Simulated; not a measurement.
Neutral copernicium, configuration [Rn] 5f14 6d9 7s2 7p1 (a chosen configuration; the ground configuration is not known).

Calculated with a radial shooting solver on a logarithmic mesh with Libxc functionals: Dirac Kohn-Sham, BLYP, spin-unpolarised, spherical densities, finite nucleus; open shells fill j = l - 1/2 first; Fermi nuclear charge, rms radius 6.07 fm (estimated from 0.836 A^(1/3) + 0.57 fm).

Energy parts (hartree):
total: -47357.6189
kinetic: 67582.6970
electron-nucleus: -131128.8695
Hartree: 16893.4526
exchange-correlation: -704.8990

Orbitals (lengths in bohr, moments of r in powers of bohr; r(90%) holds 90 % of the orbital's charge):
\begin{tabular}{lrrrrrr}
orbital & occ. & eigenvalue (hartree) & <r> & <r^4> & <r^2> & r(90%) \\ \hline
1s1/2 & 2 & -7032.014 & 0.009826 & 6.254e-08 & 0.0001410 & 0.0187 \\
2s1/2 & 2 & -1428.406 & 0.04027 & 7.491e-06 & 0.002001 & 0.0652 \\
2p1/2 & 2 & -1393.168 & 0.03121 & 3.884e-06 & 0.001285 & 0.0548 \\
2p3/2 & 4 & -994.7032 & 0.04461 & 0.00001173 & 0.002433 & 0.0728 \\
3s1/2 & 2 & -382.3838 & 0.1068 & 0.0002703 & 0.01324 & 0.159 \\
3p1/2 & 2 & -364.7454 & 0.09861 & 0.0002171 & 0.01153 & 0.151 \\
3p3/2 & 4 & -268.4707 & 0.1225 & 0.0004808 & 0.01750 & 0.184 \\
3d3/2 & 4 & -240.3949 & 0.1044 & 0.0002890 & 0.01280 & 0.163 \\
3d5/2 & 6 & -223.9398 & 0.1108 & 0.0003532 & 0.01432 & 0.171 \\
4s1/2 & 2 & -108.9803 & 0.2292 & 0.005083 & 0.05958 & 0.329 \\
4p1/2 & 2 & -100.2758 & 0.2245 & 0.004879 & 0.05769 & 0.326 \\
4p3/2 & 4 & -72.87315 & 0.2681 & 0.009657 & 0.08176 & 0.387 \\
4d3/2 & 4 & -59.23204 & 0.2595 & 0.009144 & 0.07760 & 0.383 \\
4d5/2 & 6 & -54.80548 & 0.2711 & 0.01077 & 0.08444 & 0.399 \\
4f5/2 & 6 & -36.90135 & 0.2503 & 0.008820 & 0.07232 & 0.381 \\
4f7/2 & 8 & -35.60000 & 0.2557 & 0.009516 & 0.07532 & 0.388 \\
5s1/2 & 2 & -28.12988 & 0.4538 & 0.07384 & 0.2307 & 0.639 \\
5p1/2 & 2 & -24.22796 & 0.4609 & 0.08042 & 0.2390 & 0.654 \\
5p3/2 & 4 & -16.39140 & 0.5466 & 0.1583 & 0.3355 & 0.774 \\
5d3/2 & 4 & -10.68415 & 0.5783 & 0.2102 & 0.3790 & 0.833 \\
5d5/2 & 6 & -9.57510 & 0.6040 & 0.2502 & 0.4132 & 0.870 \\
6s1/2 & 2 & -5.04432 & 0.9301 & 1.303 & 0.9640 & 1.31 \\
6p1/2 & 2 & -3.64183 & 0.9927 & 1.744 & 1.103 & 1.41 \\
5f5/2 & 6 & -2.86027 & 0.7029 & 0.5526 & 0.5748 & 1.06 \\
5f7/2 & 8 & -2.62803 & 0.7199 & 0.6116 & 0.6032 & 1.09 \\
6p3/2 & 4 & -2.02303 & 1.227 & 4.178 & 1.689 & 1.75 \\
6d3/2 & 4 & -0.45062 & 1.632 & 16.74 & 3.092 & 2.46 \\
7s1/2 & 2 & -0.39157 & 2.407 & 68.36 & 6.576 & 3.53 \\
6d5/2 & 5 & -0.32813 & 1.776 & 24.94 & 3.693 & 2.71 \\
7p1/2 & 1 & -0.13456 & 3.174 & 251.9 & 11.79 & 4.88 \\
7p3/2 & 0 & -0.04246 & 4.887 & 1652 & 28.69 & 7.76 \\
\end{tabular}

The highest occupied level is 7p1/2 at -3.662 eV. The electron density at the nucleus is 3.5e+07 e/bohr^3.

Cost: the calculation behind this took 0.24 s (wall time) on one thread (processor not recorded).
